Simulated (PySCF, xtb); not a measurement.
C3H7BeBr, SMILES C[CH](C)[Be][Br]. The values are those of a single conformer.

Harmonic wavenumbers (cm⁻¹) from GFN2-xTB (xtb) at its own minimum, in rising order: 44, 67, 216, 236, 240, 259, 368, 425, 909, 945, 966, 997, 1010, 1094, 1170, 1269, 1306, 1415, 1429, 1504, 1515, 1515, 1521, 2859, 2984, 2987, 3015, 3020, 3026, 3027.

### Question
What does PBE-D3(BJ)/def2-SVP in PySCF give at its own minimum? (An estimate is asked for; the answer gives what the named calculation found.)

### Answer
77, 105, 231, 240, 267, 368, 386, 439, 853, 885, 930, 952, 1002, 1058, 1141, 1221, 1255, 1332, 1351, 1405, 1423, 1424, 1433, 2907, 2937, 2937, 3013, 3014, 3040, 3040. Paired by order, the mean absolute difference is 45 cm⁻¹ and the zero-point energies are 59.1 and 58.1 kcal/mol.
